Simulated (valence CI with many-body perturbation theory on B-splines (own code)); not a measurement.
## Forbidden lines of Th XIX

Level of theory: configuration interaction combined with many-body perturbation theory (CI+MBPT): four valence electrons over a frozen Dirac-Fock core [Xe] 4f14, a basis of 7 s, 7 p, 8 d, 6 f, 4 g, 1 h functions for each j, with the one-electron correlation potential Σ1 (screened to all orders), the two-electron term Σ2, the three-electron term Σ3, Breit, model QED; selected single and double excitations, second order for the rest, scaled by the run's own slope (own B-spline code, finite nucleus).

No measured spectrum was set against this ion. As an estimate, terms of the open shell hold to 2 to 4 % of their energy, and close levels can change places. Excitations out of the core, of the other parity, are not computed and may begin above about 71.3 eV (a cautious bound); beyond it only levels of the ground parity were kept, without lifetimes.

Lines 1 to 50 of 119 in falling wavelength, among levels below 575300 cm⁻¹, chosen from the decays that carry over 1 % of a level's rate. Wavelengths and rates use the calculated energies, so an error of 3000 cm⁻¹ moves a line at 1684 nm by 51 % and its rate by three times that or more. Electric multipoles are in the length gauge, E1 and E2 with the static RPA response of the core. S is in atomic units (e²a₀⁴ for E2 and M2, e²a₀⁶ for E3), for M1 in squared Bohr magnetons. Weak lines are less certain than strong ones. Lines between different terms over intervals too small for the method are left out, as are lines whose strength nearly cancels.

Levels are named by their leading jj configuration (3d3/2^4 stands for four electrons in 3d with j = 3/2), which in mixed levels can hold well under half, so a name can repeat and another be missing. Letters in brackets count levels of one name in rising energy.

```tsv
λ vac (nm)	Upper	Lower	Type	A (s⁻¹)	S (a.u.)
1684	(5d3/2^3 5d5/2) J=3	(5d3/2^3 5d5/2) J=4	M1	2.17e+00	2.68e+00
1636	(5d3/2^2 5d5/2^2) J=6	(5d3/2^2 5d5/2^2) J=5	M1	1.79e+00	3.78e+00
1529	(5d3/2^3 5d5/2) J=3	(5d3/2^3 5d5/2) J=2	M1	4.84e+00	4.48e+00
496.5	(5d3/2^2 5d5/2^2) J=1	(5d3/2^2 5d5/2^2) J=0 [a]	M1	1.05e+02	1.44e+00
476.8	(5d3/2^3 5d5/2) J=2	(5d3/2^3 5d5/2) J=1	M1	2.13e+02	4.27e+00
466.1	(5d3/2^2 5d5/2^2) J=4 [b]	(5d3/2^2 5d5/2^2) J=3 [a]	M1	7.45e+01	2.52e+00
423.1	(5d3/2^2 5d5/2^2) J=4 [b]	(5d3/2^2 5d5/2^2) J=4 [a]	M1	1.25e+01	3.15e-01
422.7	(5d3/2^2 5d5/2^2) J=2 [d]	(5d3/2^2 5d5/2^2) J=2 [c]	M1	1.02e+02	1.42e+00
399.0	(5d3/2 5d5/2^3) J=3 [c]	(5d3/2 5d5/2^3) J=2 [a]	M1	1.05e+02	1.73e+00
386.2	(5d3/2 5d5/2^3) J=3 [b]	(5d3/2 5d5/2^3) J=3 [a]	M1	8.64e+01	1.29e+00
375.9	(5d3/2^2 5d5/2^2) J=2 [b]	(5d3/2^2 5d5/2^2) J=2 [a]	M1	1.15e+02	1.13e+00
364.0	(5d3/2^2 5d5/2^2) J=4 [c]	(5d3/2^2 5d5/2^2) J=3 [b]	M1	6.50e+01	1.05e+00
301.2	(5d3/2 5d5/2^3) J=2 [b]	(5d3/2 5d5/2^3) J=2 [a]	M1	1.15e+02	5.81e-01
300.5	(5d3/2 5d5/2^3) J=1 [b]	(5d3/2^2 5d5/2^2) J=0 [b]	M1	2.70e+02	8.15e-01
286.8	(5d3/2 5d5/2^3) J=0	(5d3/2 5d5/2^3) J=1 [a]	M1	2.68e+02	2.34e-01
254.3	(5d3/2 5d5/2^3) J=1 [b]	(5d3/2 5d5/2^3) J=1 [a]	M1	1.20e+02	2.19e-01
250.8	(5d3/2^2 5d5/2^2) J=4 [c]	(5d3/2^2 5d5/2^2) J=5	M1	6.40e+01	3.37e-01
227.8	(5d3/2^2 5d5/2^2) J=2 [d]	(5d3/2^2 5d5/2^2) J=2 [b]	M1	1.41e+02	3.10e-01
217.7	(5d3/2^2 5d5/2^2) J=2 [d]	(5d3/2^2 5d5/2^2) J=3 [b]	M1	6.97e+01	1.33e-01
214.3	(5d3/2^2 5d5/2^2) J=4 [a]	(5d3/2^3 5d5/2) J=3	M1	5.04e+02	1.66e+00
213.4	(5d3/2^2 5d5/2^2) J=2 [c]	(5d3/2^2 5d5/2^2) J=2 [a]	M1	2.04e+02	3.68e-01
210.4	(5d3/2 5d5/2^3) J=3 [c]	(5d3/2 5d5/2^3) J=4 [a]	M1	2.41e+02	5.82e-01
209.3	(5d3/2 5d5/2^3) J=2 [b]	(5d3/2 5d5/2^3) J=1 [a]	M1	1.33e+02	2.26e-01
207.1	(5d3/2^2 5d5/2^2) J=4 [c]	(5d3/2^2 5d5/2^2) J=3 [a]	M1	4.61e+01	1.37e-01
205.2	(5d3/2 5d5/2^3) J=3 [a]	(5d3/2^2 5d5/2^2) J=4 [b]	M1	3.83e+02	8.60e-01
204.7	(5d3/2^2 5d5/2^2) J=3 [a]	(5d3/2^3 5d5/2) J=3	M1	2.50e+03	5.57e+00
201.6	(5d3/2 5d5/2^3) J=2 [a]	(5d3/2^2 5d5/2^2) J=2 [c]	M1	4.97e+02	7.55e-01
198.2	(5d3/2^2 5d5/2^2) J=4 [c]	(5d3/2^2 5d5/2^2) J=4 [a]	M1	8.93e+02	2.32e+00
197.3	(5d3/2 5d5/2^3) J=1 [b]	(5d3/2^2 5d5/2^2) J=2 [d]	M1	1.53e+03	1.30e+00
196.1	(5d3/2 5d5/2^3) J=3 [c]	(5d3/2^2 5d5/2^2) J=2 [d]	M1	3.37e+02	6.59e-01
193.7	(5d3/2^2 5d5/2^2) J=2 [a]	(5d3/2^3 5d5/2) J=2	M1	1.48e+03	2.00e+00
190.1	(5d3/2^2 5d5/2^2) J=4 [a]	(5d3/2^3 5d5/2) J=4	M1	3.77e+03	8.63e+00
188.7	(5d3/2 5d5/2^3) J=3 [b]	(5d3/2^2 5d5/2^2) J=2 [c]	M1	1.16e+02	2.02e-01
188.2	(5d3/2^3 5d5/2) J=1	(5d3/2^4) J=0	M1	4.09e+03	3.03e+00
185.8	(5d3/2^2 5d5/2^2) J=2 [d]	(5d3/2^2 5d5/2^2) J=1	M1	1.33e+01	1.59e-02
180.9	(5d3/2 5d5/2^3) J=1 [a]	(5d3/2^2 5d5/2^2) J=2 [b]	M1	6.34e+02	4.17e-01
180.5	(5d3/2^2 5d5/2^2) J=3 [a]	(5d3/2^3 5d5/2) J=2	M1	1.97e+03	3.00e+00
179.6	(5d3/2 5d5/2^3) J=2 [b]	(5d3/2 5d5/2^3) J=3 [a]	M1	4.07e+02	4.37e-01
171.0	(5d3/2 5d5/2^3) J=5	(5d3/2^2 5d5/2^2) J=4 [b]	M1	2.19e+03	4.46e+00
169.1	(5d3/2 5d5/2^3) J=2 [b]	(5d3/2^2 5d5/2^2) J=2 [d]	M1	2.99e+02	2.68e-01
161.8	(5d3/2 5d5/2^3) J=4 [a]	(5d3/2^2 5d5/2^2) J=5	M1	4.87e+02	6.88e-01
158.2	(5d3/2^2 5d5/2^2) J=5	(5d3/2^3 5d5/2) J=4	M1	2.39e+03	3.86e+00
153.4	(5d3/2 5d5/2^3) J=1 [a]	(5d3/2^2 5d5/2^2) J=1	M1	3.11e+03	1.25e+00
152.9	(5d3/2 5d5/2^3) J=5	(5d3/2^2 5d5/2^2) J=6	M1	1.20e+03	1.75e+00
149.8	(5d3/2^2 5d5/2^2) J=2 [d]	(5d3/2^2 5d5/2^2) J=3 [a]	M1	6.38e+01	3.97e-02
147.3	(5d3/2 5d5/2^3) J=6	(5d3/2^2 5d5/2^2) J=6	M1	2.46e+03	3.79e+00
146.4	(5d3/2^2 5d5/2^2) J=1	(5d3/2^3 5d5/2) J=2	M1	5.38e+03	1.88e+00
144.6	(5d3/2^2 5d5/2^2) J=0 [a]	(5d3/2^3 5d5/2) J=1	M1	1.33e+04	1.50e+00
144.3	(5d3/2^2 5d5/2^2) J=6	(5d3/2^3 5d5/2) J=4	E2	1.19e+00	8.61e-02
144.0	(5d3/2 5d5/2^3) J=3 [c]	(5d3/2^2 5d5/2^2) J=4 [c]	M1	2.74e+03	2.12e+00
```

Cost: the run behind this needed 5.2 min on one thread of Intel Xeon at 2.3 GHz. The host was shared with other jobs, which can slow a run.
